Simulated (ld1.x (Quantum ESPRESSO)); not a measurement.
# Building the TM potential for tin (Sn) (PBE, scalar-relativistic).

ld1.x (Quantum ESPRESSO) 7.5 was run on this input:

```
&input
   title='Sn', zed=50., rel=1, dft='PBE', iswitch=3,
   config='[Kr] 4d10 5s2 5p1',
   nld=3, rlderiv=2.75, eminld=-4.0, emaxld=5.0, deld=0.02
 /
 &inputp
   pseudotype=2, tm=.true., lloc=1,
   nlcc=.true.,
   file_pseudopw='Sn.UPF', file_wfcaegen='ae.wfc', file_wfcncgen='nc.wfc', file_beta='beta', file_chi='chi'
 /
3
5S  1  0   2.00   0.00  1.60  1.60  0.0
4D  3  2  10.00   0.00  1.20  1.20  0.0
5P  2  1   1.00   0.00  2.55  2.55  0.0
 &test
   configts(1)='4d10 5s2 5p1'
 /
```

Command:

```bash
ld1.x < Sn.in > Sn.out
```

Resulting log (shortened: banner, matrices, multipoles, cross overlaps and the repeated all-electron block are left out):

```
Program LD1 v.7.5
     --------------------------- All-electron run ----------------------------

     Sn
     scalar relativistic calculation

     atomic number is 50.00
     dft =PBE   lsd =0 sic =0 latt =0  beta=0.20 tr2=1.0E-14
     Exchange-correlation= PBE
                           (   1   4   3   4   0   0   0)
     mesh =1243 r(mesh) = 100.78374 a.u. xmin = -7.00 dx = 0.01250
     1 Ry =  13.60569312 eV, c = 137.03599908

     n l     nl                  e(Ry)          e(Ha)          e(eV)
     1 0     1S 1( 2.00)     -2133.1014     -1066.5507    -29022.3231
     2 0     2S 1( 2.00)      -322.5212      -161.2606     -4388.1240
     2 1     2P 1( 6.00)      -289.5826      -144.7913     -3939.9721
     3 0     3S 1( 2.00)       -62.7130       -31.3565      -853.2541
     3 1     3P 1( 6.00)       -51.9500       -25.9750      -706.8154
     4 0     4S 1( 2.00)       -10.4309        -5.2154      -141.9194
     4 1     4P 1( 6.00)        -7.1801        -3.5900       -97.6898
     3 2     3D 1(10.00)       -35.3843       -17.6922      -481.4282
     4 2     4D 1(10.00)        -2.4847        -1.2423       -33.8059
     5 0     5S 1( 2.00)        -1.3091        -0.6545       -17.8111
     5 1     5P 1( 1.00)        -0.7537        -0.3769       -10.2551

     final scf error:  3.1E-15 reached in  28 iterations

     Etot =  -12353.905608 Ry,   -6176.952804 Ha, -168083.448573 eV

     Ekin =   12898.688495 Ry,    6449.344248 Ha,  175495.597354 eV
     Encl =  -29845.860600 Ry,  -14922.930300 Ha, -406073.620316 eV
     Eh   =    4922.393313 Ry,    2461.196656 Ha,   66972.572842 eV
     Exc  =    -329.126816 Ry,    -164.563408 Ha,   -4477.998453 eV

     normalization and overlap integrals

     s(1S/1S) =  1.000000  <r> =   0.0291  <r2> =    0.0011  r(max) =   0.0188
     s(2S/2S) =  1.000000  <r> =   0.1255  <r2> =    0.0186  r(max) =   0.1054
     s(2P/2P) =  1.000000  <r> =   0.1096  <r2> =    0.0147  r(max) =   0.0853
     s(3S/3S) =  1.000000  <r> =   0.3393  <r2> =    0.1317  r(max) =   0.3090
     s(3P/3P) =  1.000000  <r> =   0.3377  <r2> =    0.1323  r(max) =   0.3013
     s(4S/4S) =  1.000000  <r> =   0.8186  <r2> =    0.7582  r(max) =   0.7412
     s(4P/4P) =  1.000000  <r> =   0.8858  <r2> =    0.8967  r(max) =   0.7890
     s(3D/3D) =  1.000000  <r> =   0.3146  <r2> =    0.1175  r(max) =   0.2498
     s(4D/4D) =  1.000000  <r> =   1.0964  <r2> =    1.4284  r(max) =   0.8829
     s(5S/5S) =  1.000000  <r> =   2.3063  <r2> =    6.0310  r(max) =   1.9897
     s(5P/5P) =  1.000000  <r> =   2.9046  <r2> =    9.6605  r(max) =   2.4302

     ------------------------ End of All-electron run ------------------------

     --------------------- Generating NC pseudopotential ---------------------

      Generating local pot.: lloc=1, matching radius rcloc =   2.5500

      Computing core charge for nlcc:

       r > 0.65 : true rho core
       r < 0.65 : rho core = a sin(br)/r    a=  25.84  b=   3.28

      Integrated core pseudo-charge :  11.44

      Wfc   5S  rcut= 1.589  Using Troullier-Martins method

      Wfc   4D  rcut= 1.207  Using Troullier-Martins method

     ------------------- End of pseudopotential generation -------------------

     Computing logarithmic derivative in   2.73668
     Computing logarithmic derivative in   2.73668
     Computing the partial wave expansion
     R is outside the sphere for l=    0 j= 0.00
       no projector for channel:   1
     R is outside the sphere for l=    2 j= 0.00

     ---------------------- Testing the pseudopotential ----------------------

     Sn
     scalar relativistic calculation

     atomic number is 50.00   valence charge is 14.00
     dft =PBE   lsd =0 sic =0 latt =0  beta=0.20 tr2=1.0E-14
     mesh =1243 r(mesh) = 100.78374 xmin = -7.00 dx = 0.01250

     n l     nl             e AE (Ry)        e PS (Ry)    De AE-PS (Ry)
     3 2     4D   1(10.00)       -2.48469       -2.48471        0.00003
     1 0     5S   1( 2.00)       -1.30909       -1.30909       -0.00000
     2 1     5P   1( 1.00)       -0.75374       -0.75374        0.00000

     eps = 3.4E-15  iter = 11

     Etot =  -12353.905608 Ry,   -6176.952804 Ha, -168083.448573 eV
     Etotps =  -160.710681 Ry,     -80.355340 Ha,   -2186.580204 eV

     Ekin =     102.471676 Ry,      51.235838 Ha,    1394.198171 eV
     Encl =    -212.340313 Ry,    -106.170157 Ha,   -2889.037137 eV
     Ehrt =     111.925473 Ry,      55.962736 Ha,    1522.823636 eV
     Ecxc =     -46.015926 Ry,     -23.007963 Ha,    -626.078573 eV
     (Ecc =     -23.195915 Ry,     -11.597958 Ha,    -315.596505 eV)
     Epseu=    -116.751590 Ry,     -58.375795 Ha,   -1588.486301 eV

     ---------------------- End of pseudopotential test ----------------------
```

Generation and configuration tests took about 1.2 s on one core of a shared server CPU.

Transferability test of the new file with ld1.x, input:

```
&input
   title='Sn', zed=50., rel=1, dft='PBE', iswitch=2,
   config='[Kr] 4d10 5s2 5p1'
 /
 &test
   file_pseudo='Sn.UPF', nconf=8,
   configts(1)='4d10 5s2 5p1',
   configts(2)='4d10 5s2 5p2',
   configts(3)='4d10 5s2 5p0',
   configts(4)='4d10 5s1 5p0',
   configts(5)='4d10 5s2 5p2.3',
   configts(6)='4d10 5s1 5p3',
   configts(7)='4d10 5s1 5p2',
   configts(8)='4d9 5s2 5p2'
 /
```

```bash
ld1.x < Sn.test.in > Sn.test.out
```

Pseudopotential blocks of its output, shortened (energy terms left out; the distinct warnings before each block abridged to one line each):

```
     ---------------------- Testing the pseudopotential ----------------------

     n l     nl             e AE (Ry)        e PS (Ry)    De AE-PS (Ry)
     3 2     4D   1(10.00)       -2.48469       -2.48471        0.00003
     1 0     5S   1( 2.00)       -1.30909       -1.30909       -0.00000
     2 1     5P   1( 1.00)       -0.75374       -0.75374        0.00000

     eps = 4.8E-15  iter = 12

     Etot =  -12353.905608 Ry,   -6176.952804 Ha, -168083.448573 eV
     Etotps =  -160.710680 Ry,     -80.355340 Ha,   -2186.580190 eV

     ---------------------- End of pseudopotential test ----------------------

          ---------------------- Testing the pseudopotential ----------------------

     n l     nl             e AE (Ry)        e PS (Ry)    De AE-PS (Ry)
     3 2     4D   1(10.00)       -1.89914       -1.90418        0.00504  !
     1 0     5S   1( 2.00)       -0.77532       -0.77584        0.00051
     2 1     5P   1( 2.00)       -0.27151       -0.27166        0.00015

     eps = 1.8E-15  iter = 11

     Etot =  -12354.410875 Ry,   -6177.205437 Ha, -168090.323077 eV
     Etotps =  -161.216142 Ry,     -80.608071 Ha,   -2193.457358 eV
     dEtot_ae =      -0.505267 Ry
     dEtot_ps =      -0.505463 Ry,   Delta E=       0.000196 Ry

     ---------------------- End of pseudopotential test ----------------------

          ---------------------- Testing the pseudopotential ----------------------

     n l     nl             e AE (Ry)        e PS (Ry)    De AE-PS (Ry)
     3 2     4D   1(10.00)       -3.17575       -3.16808       -0.00767  !
     1 0     5S   1( 2.00)       -1.91763       -1.91720       -0.00044
     2 1     5P   1( 0.00)       -1.30765       -1.30772        0.00007

     eps = 1.3E-15  iter =  9

     Etot =  -12352.880119 Ry,   -6176.440059 Ha, -168069.496083 eV
     Etotps =  -159.684956 Ry,     -79.842478 Ha,   -2172.624507 eV
     dEtot_ae =       1.025489 Ry
     dEtot_ps =       1.025724 Ry,   Delta E=      -0.000235 Ry

     ---------------------- End of pseudopotential test ----------------------

          ---------------------- Testing the pseudopotential ----------------------

     n l     nl             e AE (Ry)        e PS (Ry)    De AE-PS (Ry)
     3 2     4D   1(10.00)       -4.04706       -4.03975       -0.00731  !
     1 0     5S   1( 1.00)       -2.64311       -2.64464        0.00153
     2 1     5P   1( 0.00)       -1.96962       -1.97085        0.00123

     eps = 4.0E-15  iter =  7

     Etot =  -12350.603760 Ry,   -6175.301880 Ha, -168038.524645 eV
     Etotps =  -157.408004 Ry,     -78.704002 Ha,   -2141.645000 eV
     dEtot_ae =       3.301848 Ry
     dEtot_ps =       3.302676 Ry,   Delta E=      -0.000828 Ry

     ---------------------- End of pseudopotential test ----------------------

          ---------------------- Testing the pseudopotential ----------------------

     n l     nl             e AE (Ry)        e PS (Ry)    De AE-PS (Ry)
     3 2     4D   1(10.00)       -1.75141       -1.75729        0.00588  !
     1 0     5S   1( 2.00)       -0.63645       -0.63704        0.00059
     2 1     5P   1( 2.30)       -0.14657       -0.14673        0.00016

     eps = 9.5E-16  iter = 11

     Etot =  -12354.473285 Ry,   -6177.236643 Ha, -168091.172217 eV
     Etotps =  -161.278616 Ry,     -80.639308 Ha,   -2194.307361 eV
     dEtot_ae =      -0.567677 Ry
     dEtot_ps =      -0.567937 Ry,   Delta E=       0.000259 Ry

     ---------------------- End of pseudopotential test ----------------------

          ---------------------- Testing the pseudopotential ----------------------

     n l     nl             e AE (Ry)        e PS (Ry)    De AE-PS (Ry)
     3 2     4D   1(10.00)       -2.00782       -2.01740        0.00958  !
     1 0     5S   1( 1.00)       -0.83895       -0.83955        0.00060
     2 1     5P   1( 3.00)       -0.31727       -0.31719       -0.00007

     eps = 9.9E-15  iter = 11

     Etot =  -12353.897991 Ry,   -6176.948995 Ha, -168083.344936 eV
     Etotps =  -160.702719 Ry,     -80.351359 Ha,   -2186.471878 eV
     dEtot_ae =       0.007617 Ry
     dEtot_ps =       0.007961 Ry,   Delta E=      -0.000344 Ry

     ---------------------- End of pseudopotential test ----------------------

          ---------------------- Testing the pseudopotential ----------------------

     n l     nl             e AE (Ry)        e PS (Ry)    De AE-PS (Ry)
     3 2     4D   1(10.00)       -2.59312       -2.59851        0.00539  !
     1 0     5S   1( 1.00)       -1.37450       -1.37463        0.00014
     2 1     5P   1( 2.00)       -0.80556       -0.80522       -0.00033

     eps = 8.6E-15  iter =  9

     Etot =  -12353.343403 Ry,   -6176.671702 Ha, -168075.799389 eV
     Etotps =  -160.148214 Ry,     -80.074107 Ha,   -2178.927457 eV
     dEtot_ae =       0.562205 Ry
     dEtot_ps =       0.562466 Ry,   Delta E=      -0.000261 Ry

     ---------------------- End of pseudopotential test ----------------------

          Warning: n=3, l=2 expected 0 nodes, found 1
     ---------------------- Testing the pseudopotential ----------------------

     n l     nl             e AE (Ry)        e PS (Ry)    De AE-PS (Ry)
     3 2     4D   1( 9.00)       -2.93573       -2.98007        0.04435  !
     1 0     5S   1( 2.00)       -1.48133       -1.48232        0.00099
     2 1     5P   1( 2.00)       -0.87023       -0.86319       -0.00704  !

     eps = 8.1E-16  iter = 18

     Etot =  -12352.008099 Ry,   -6176.004049 Ha, -168057.631642 eV
     Etotps =  -158.786965 Ry,     -79.393482 Ha,   -2160.406712 eV
     dEtot_ae =       1.897509 Ry
     dEtot_ps =       1.923715 Ry,   Delta E=      -0.026206 Ry

     ---------------------- End of pseudopotential test ----------------------
```
